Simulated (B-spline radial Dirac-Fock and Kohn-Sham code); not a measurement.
## Photoemission from At⁷⁺ at 1510 eV, detector at θ = 54.7°, φ = 180°

System: astatine as At⁷⁺, [Xe] 4f14 5d10. Model: Dirac-Hartree-Slater photoionisation with a Latter tail; cross sections with all multipoles, angular parameters from the dipole term and its interference with E2. Program: a B-spline atomic structure program. Thresholds are orbital energies of the model. For linearly polarised light dσ/dΩ = σ/(4π) [1 + β P₂(cos θ) + (δ + γ cos²θ) sin θ cos φ], with θ from the polarisation vector and φ the angle between the beam and the projection of the electron momentum on the plane normal to the polarisation. The dipole factor is 1 + βP₂ and the non-dipole term is the rest of the bracket. Open shells are filled statistically over j.

Input of the calculation (task.json; shells as n, l, electrons):

```json
{"items": [{
  "Z": 85,
  "q": 7,
  "cfg": [[1, 0, 2], [2, 0, 2], [2, 1, 6], [3, 0, 2], [3, 1, 6], [3, 2, 10], [4, 0, 2], [4, 1, 6], [4, 2, 10], [4, 3, 14], [5, 0, 2], [5, 1, 6], [5, 2, 10]],
  "A": 210,
  "rrms": 5.5391,
  "do": "xps",
  "hv": [80, 82.5, 102.0, 118.0, 150, 177.0, 200, 220.0, 242.0, 322.0, 344.0, 473.0, 510.0, 600, 653.0, 704.0, 741.0, 953.0, 1000, 1410.0, 1510.0, 2000, 2220.0, 2230.0, 4000, 5414.7, 6170.0, 8540.0, 12700.0]
}]}
```

Run with: `python xray2_run.py task.json out`

| subshell | threshold (eV) | σ (kb) | β | γ | δ | dipole factor | non-dipole term | dσ/dΩ (kb/sr) |
| --- | --- | --- | --- | --- | --- | --- | --- | --- |
| 4s | 1112.0 | 26.4 | 1.73 | 0.83 | 0.002 | 1.002 | -0.227 | 1.63 |
| 4p1/2 | 981.3 | 27.5 | 1.14 | 0.58 | 0.056 | 1.001 | -0.204 | 1.74 |
| 4p3/2 | 831.8 | 90.4 | 1.19 | 0.38 | 0.031 | 1.001 | -0.128 | 6.29 |
| 4d3/2 | 617.1 | 129 | 0.94 | 0.06 | 0.011 | 1.001 | -0.025 | 10.0 |
| 4d5/2 | 589.0 | 190 | 1.12 | 0.03 | 0.009 | 1.001 | -0.014 | 14.9 |
| 4f5/2 | 307.6 | 169 | 1.01 | 0.13 | 0.071 | 1.001 | -0.094 | 12.2 |
| 4f7/2 | 300.8 | 215 | 1.01 | 0.14 | 0.071 | 1.001 | -0.097 | 15.4 |
| 5s | 285.3 | 8.14 | 1.80 | 0.54 | 0.000 | 1.002 | -0.148 | 0.553 |
| 5p1/2 | 237.6 | 7.89 | 1.54 | 0.43 | -0.002 | 1.001 | -0.115 | 0.556 |
| 5p3/2 | 206.0 | 21.5 | 1.47 | 0.24 | -0.001 | 1.001 | -0.065 | 1.60 |
| 5d3/2 | 136.1 | 21.0 | 1.20 | -0.01 | 0.001 | 1.001 | +0.001 | 1.68 |
| 5d5/2 | 131.6 | 30.5 | 1.32 | -0.03 | 0.003 | 1.001 | +0.005 | 2.44 |
